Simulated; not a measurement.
Basis-set extrapolation for C3H8OSi (`CC[SiH]1CO1`) (PBE0-D4/def2-TZVP geometry, frozen core). Multiplicity 1, RHF reference.

```csv
,def2-TZVPP,def2-QZVPP
HF,-482.129596,-482.148223
MP2 correlation,-0.876712,-0.937274
CCSD(T) correlation,-0.958661,not run
```

Energies in hartree. Use E(X) = E(∞) + A·exp(−7.88·√X) for Hartree–Fock and E(X) = E(∞) + B·X^(−2.97) for correlation, with X = 3 and 4, and add CCSD(T) minus MP2 of the smaller set to the MP2 limit.

What is the CCSD(T) energy at the basis-set limit?

HF limit: -482.148223 + (-0.018627) × 0.13774 = -482.15079. MP2 limit: -0.937274 + (-0.060562) × 0.74074 = -0.98213. Higher-order term: -0.958661 − (-0.876712) = -0.08195. Total: -483.21487 hartree, 79.5 kcal/mol below CCSD(T)/def2-TZVPP.

Wall-clock time of a run on this molecule: CCSD(T)/def2-TZVPP single point, 3.6 min. It ran on 4 threads of Arm Neoverse V1. Shared host; development build.
